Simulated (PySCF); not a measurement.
C2H2F3O2, charge +1, triplet, at a GFN2-xTB geometry of the parent state (a higher spin typed on purpose: for a closed-shell molecule this is an excited state); TPSS/6-31G (PySCF).

PySCF was given this input:
```python
from pyscf import gto, scf, dft

mol = gto.M(
    atom='''
O     1.60853260   -0.88459897    0.02028416
C     0.90805593    0.14957858   -0.08119017
O     1.25456321    1.33780754   -0.27055162
C    -0.66666345   -0.09815298    0.05643252
F    -1.30533713    1.03736901   -0.08535804
F    -0.89868137   -0.60744521    1.24860373
F    -1.03378219   -0.94934942   -0.87846494
H     2.59287415   -0.88028630   -0.04247575
H     2.19421086    1.62089485   -0.36986561
''',
    basis='6-31g',
    charge=1,
    spin=2,
    verbose=4,
)

mf = dft.UKS(mol)
mf.xc = 'tpss'
mf.kernel()
```

**Question.** Write the output that PySCF gives for this input, abridged.

**Answer.** 
```
PySCF version 2.14.0

[INPUT] verbose = 4
[INPUT] num. atoms = 9
[INPUT] num. electrons = 56
[INPUT] charge = 1
[INPUT] spin (= nelec alpha-beta = 2S) = 2
[INPUT] symmetry False subgroup None
[INPUT] Mole.unit = angstrom
[INPUT] Symbol           X                Y                Z      unit          X                Y                Z       unit  Magmom
[INPUT]  1 O      1.608532600000  -0.884598970000   0.020284160000 AA    3.039686076435  -1.671649783372   0.038331507067 Bohr   0.0
[INPUT]  2 C      0.908055930000   0.149578580000  -0.081190170000 AA    1.715977013487   0.282662550301  -0.153427185307 Bohr   0.0
[INPUT]  3 O      1.254563210000   1.337807540000  -0.270551620000 AA    2.370780872855   2.528089857978  -0.511268464357 Bohr   0.0
[INPUT]  4 C     -0.666663450000  -0.098152980000   0.056432520000 AA   -1.259811337758  -0.185482250510   0.106642007319 Bohr   0.0
[INPUT]  5 F     -1.305337130000   1.037369010000  -0.085358040000 AA   -2.466729675926   1.960343319011  -0.161303318130 Bohr   0.0
[INPUT]  6 F     -0.898681370000  -0.607445210000   1.248603730000 AA   -1.698261662549  -1.147905082579   2.359519087810 Bohr   0.0
[INPUT]  7 F     -1.033782190000  -0.949349420000  -0.878464940000 AA   -1.953565211553  -1.794010400315  -1.660058146632 Bohr   0.0
[INPUT]  8 H      2.592874150000  -0.880286300000  -0.042475750000 AA    4.899822018964  -1.663500018207  -0.080267534435 Bohr   0.0
[INPUT]  9 H      2.194210860000   1.620894850000  -0.369865610000 AA    4.146457584946   3.063047343218  -0.698944705795 Bohr   0.0

nuclear repulsion = 349.884478314929
number of shells = 39
number of NR pGTOs = 162
number of NR cGTOs = 67
basis = 6-31g
ecp = {}

******** <class 'pyscf.dft.uks.UKS'> ********
method = UKS
initial guess = minao
damping factor = 0
level_shift factor = 0
DIIS = <class 'pyscf.scf.diis.CDIIS'>
diis_start_cycle = 1
diis_space = 8
diis_damp = 0
SCF conv_tol = 1e-09
SCF conv_tol_grad = None
SCF max_cycles = 50
direct_scf = True
direct_scf_tol = 1e-13
number electrons alpha = 29  beta = 27
XC library pyscf.dft.libxc version 7.1.2
    S. Lehtola, C. Steigemann, M. J. T. Oliveira, and M. A. L. Marques,  SoftwareX 7, 1–5 (2018)
XC functionals = tpss
    J. Tao, J. P. Perdew, V. N. Staroverov, and G. E. Scuseria,  Phys. Rev. Lett. 91, 146401 (2003)
    J. P. Perdew, J. Tao, V. N. Staroverov, and G. E. Scuseria,  J. Chem. Phys. 120, 6898 (2004)
    J. Tao, J. P. Perdew, V. N. Staroverov, and G. E. Scuseria,  Phys. Rev. Lett. 91, 146401 (2003)
    J. P. Perdew, J. Tao, V. N. Staroverov, and G. E. Scuseria,  J. Chem. Phys. 120, 6898 (2004)
radial grids:
    Treutler-Ahlrichs [JCP 102, 346 (1995); DOI:10.1063/1.469408] (M4) radial grids

becke partition: Becke, JCP 88, 2547 (1988); DOI:10.1063/1.454033
pruning grids: <function nwchem_prune>
grids dens level: 3
symmetrized grids: False
atomic radii adjust function: <function treutler_atomic_radii_adjust>
small_rho_cutoff = 0
Set gradient conv threshold to 3.16228e-05
tot grids = 118808
init E= -528.649470971758

cycle= 1 E= -526.40714842191  delta_E= 2.24  |g|= 0.843  |ddm|= 2.39

cycle= 2 E= -524.660895352078  delta_E= 1.75  |g|= 2.08  |ddm|= 4.49

cycle= 3 E= -526.656088963381  delta_E=   -2  |g|= 0.359  |ddm|= 4.16

cycle= 4 E= -526.602472961574  delta_E= 0.0536  |g|= 0.482  |ddm|= 1.19

cycle= 5 E= -526.668627321101  delta_E= -0.0662  |g|= 0.255  |ddm|= 0.244

cycle= 6 E= -526.676181184654  delta_E= -0.00755  |g|= 0.271  |ddm|= 1.14

cycle= 7 E= -526.679201290033  delta_E= -0.00302  |g|= 0.26  |ddm|= 0.0997

cycle= 8 E= -526.68671737304  delta_E= -0.00752  |g|= 0.231  |ddm|= 0.0714

cycle= 9 E= -526.693711999896  delta_E= -0.00699  |g|= 0.203  |ddm|= 0.0981

cycle= 10 E= -526.700961053982  delta_E= -0.00725  |g|= 0.166  |ddm|= 0.136

cycle= 11 E= -526.660270503878  delta_E= 0.0407  |g|= 0.292  |ddm|= 1.13

cycle= 12 E= -526.662413416197  delta_E= -0.00214  |g|= 0.284  |ddm|= 0.0154

cycle= 13 E= -526.653162764069  delta_E= 0.00925  |g|= 0.314  |ddm|= 0.0565

cycle= 14 E= -526.649571615569  delta_E= 0.00359  |g|= 0.327  |ddm|= 0.0205

cycle= 15 E= -526.684165176761  delta_E= -0.0346  |g|= 0.249  |ddm|= 1.14

cycle= 16 E= -526.675477103142  delta_E= 0.00869  |g|= 0.282  |ddm|= 0.0876

cycle= 17 E= -526.674072294797  delta_E= 0.0014  |g|= 0.286  |ddm|= 0.0589

cycle= 18 E= -526.682009837634  delta_E= -0.00794  |g|= 0.257  |ddm|= 0.0524

cycle= 19 E= -526.684607919098  delta_E= -0.0026  |g|= 0.247  |ddm|= 0.0704

cycle= 20 E= -526.676463123773  delta_E= 0.00814  |g|= 0.232  |ddm|= 1.12

cycle= 21 E= -526.654701047502  delta_E= 0.0218  |g|= 0.31  |ddm|= 0.21

cycle= 22 E= -526.649520385849  delta_E= 0.00518  |g|= 0.326  |ddm|= 0.0318

cycle= 23 E= -526.651867956493  delta_E= -0.00235  |g|= 0.318  |ddm|= 0.0126

cycle= 24 E= -526.668158475445  delta_E= -0.0163  |g|= 0.302  |ddm|= 1.16

cycle= 25 E= -526.660743842247  delta_E= 0.00741  |g|= 0.327  |ddm|= 0.0813

cycle= 26 E= -526.656866116512  delta_E= 0.00388  |g|= 0.337  |ddm|= 0.0724

cycle= 27 E= -526.658997798098  delta_E= -0.00213  |g|= 0.33  |ddm|= 0.0326

cycle= 28 E= -526.652806335828  delta_E= 0.00619  |g|= 0.349  |ddm|= 0.0437

cycle= 29 E= -526.681523564287  delta_E= -0.0287  |g|= 0.256  |ddm|= 0.151

cycle= 30 E= -526.697819613774  delta_E= -0.0163  |g|= 0.182  |ddm|= 0.112

cycle= 31 E= -526.64620817198  delta_E= 0.0516  |g|= 0.339  |ddm|= 1.14

cycle= 32 E= -526.648311111048  delta_E= -0.0021  |g|= 0.332  |ddm|= 0.014

cycle= 33 E= -526.644027733413  delta_E= 0.00428  |g|= 0.344  |ddm|= 0.0335

cycle= 34 E= -526.653565591383  delta_E= -0.00954  |g|= 0.312  |ddm|= 0.0522

cycle= 35 E= -526.659864974337  delta_E= -0.0063  |g|= 0.291  |ddm|= 0.0419

cycle= 36 E= -526.692566198599  delta_E= -0.0327  |g|= 0.211  |ddm|= 1.13

cycle= 37 E= -526.684463328516  delta_E= 0.0081  |g|= 0.247  |ddm|= 0.0863

cycle= 38 E= -526.67250649129  delta_E= 0.012  |g|= 0.29  |ddm|= 0.0765

cycle= 39 E= -526.6741369391  delta_E= -0.00163  |g|= 0.284  |ddm|= 0.0102

cycle= 40 E= -526.668417539592  delta_E= 0.00572  |g|= 0.259  |ddm|= 1.14

cycle= 41 E= -526.670161105719  delta_E= -0.00174  |g|= 0.253  |ddm|= 0.0425

cycle= 42 E= -526.6513266531  delta_E= 0.0188  |g|= 0.32  |ddm|= 0.124

cycle= 43 E= -526.653833839064  delta_E= -0.00251  |g|= 0.311  |ddm|= 0.0139

cycle= 44 E= -526.660164347762  delta_E= -0.00633  |g|= 0.289  |ddm|= 0.0385

cycle= 45 E= -526.648541203137  delta_E= 0.0116  |g|= 0.363  |ddm|= 1.17

cycle= 46 E= -526.647942517531  delta_E= 0.000599  |g|= 0.365  |ddm|= 0.0119

cycle= 47 E= -526.656592726829  delta_E= -0.00865  |g|= 0.34  |ddm|= 0.0478

cycle= 48 E= -526.65283930163  delta_E= 0.00375  |g|= 0.352  |ddm|= 0.0297

cycle= 49 E= -526.663549561256  delta_E= -0.0107  |g|= 0.319  |ddm|= 0.0518

cycle= 50 E= -526.666550870971  delta_E= -0.003  |g|= 0.31  |ddm|= 0.0216
SCF not converged.
SCF energy = -526.666550870971 after 50 cycles  <S^2> = 2.0044711  2S+1 = 3.0029792
```

The run did not converge; its last values are not results.
